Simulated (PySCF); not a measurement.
# CH8FGeNOSi

CH8FGeNOSi is a small molecule, neutral, singlet. The structure, one conformer, was relaxed in the gas phase by PBE0-D3(BJ)/def2-SVP. No frequency run checks that it is a minimum.

SMILES: FC(N[SiH3])[O][GeH3]

```
atom   x (Å)   y (Å)   z (Å)
  C1  -0.087  -0.151  -0.044
  N2   0.358   0.442   1.143
 Si3   1.026  -0.433   2.497
  O4  -0.825   0.742  -0.762
 Ge5  -1.109   0.441  -2.522
  F6   0.988  -0.566  -0.857
  H7  -0.632  -1.091   0.174
  H8   0.592   1.422   1.007
  H9   0.898   0.436   3.702
 H10   0.216  -1.678   2.645
 H11   2.464  -0.820   2.354
 H12  -2.295   1.361  -2.831
 H13  -1.469  -1.044  -2.699
 H14   0.136   0.830  -3.329
```

Shieldings: GIAO PBE0/pcSseg-1. Shifts are against computed references at the same level: C TMS (σ 184.4 ppm), H TMS (σ 31.27 ppm), Si TMS (σ 352.0 ppm). Core levels by delta-SCF with SCAN, pcX-2 on the ionised atom and pcseg-1 elsewhere, spin-free X2C (2p3/2 is the spin-free 2p value less a third of a first-order spin-orbit splitting); from the vacuum level, for chosen atoms.

**Question.** Give the shieldings and core levels atom by atom.

**Answer.** 
```
      atoms              bonded to  σ (ppm)  δ (ppm)  core level (eV)
         C1  1 F + 1 N + 1 O + 1 H     70.1    114.4        1s 295.14
         N2       1 C + 1 Si + 1 H    204.1        -        1s 404.88
        Si3              1 N + 3 H    407.8    -55.8     2p3/2 107.26
         O4             1 C + 1 Ge    242.4        -        1s 538.08
        Ge5              1 O + 3 H   1419.5        -                -
         F6                    1 C    247.6        -        1s 691.74
         H7                    1 C    25.51     5.75                -
         H8                    1 N    29.87     1.40                -
 H9 H10 H11                   1 Si    26.65     4.62                -
H12 H13 H14                   1 Ge    26.27     5.00                -
```

Values are those of this one static structure, with the three H of a rotating XH3 group averaged; atoms that internal rotation interchanges would show their mean in an NMR spectrum.

**Question.** By CAM-B3LYP/def2-SVPD (TDDFT singlets, Tamm-Dancoff triplets, ionisation by delta-SCF), where does absorption start, and what does vertical ionisation take?

**Answer.** The lowest singlet lies at 6.88 eV (f 0.007), the strongest of the first 6 at 8.03 eV (f 0.054), the lowest triplet at 6.57 eV; vertical ionisation takes 9.86 eV.

Shieldings and excitations lack spin-orbit coupling, which matters at and next to atoms heavier than Zn.

Run times: 3 timed runs behind this (inputs of 14 atoms) took 27 s to 3.1 min of wall time each, on one thread of Arm Neoverse V1. Among them: PBE0/pcSseg-1 NMR shielding, 27 s; TDDFT CAM-B3LYP/def2-SVPD, 3.1 min. Each time covers all that its run computed. The hosts were shared with other jobs, which can slow a run.
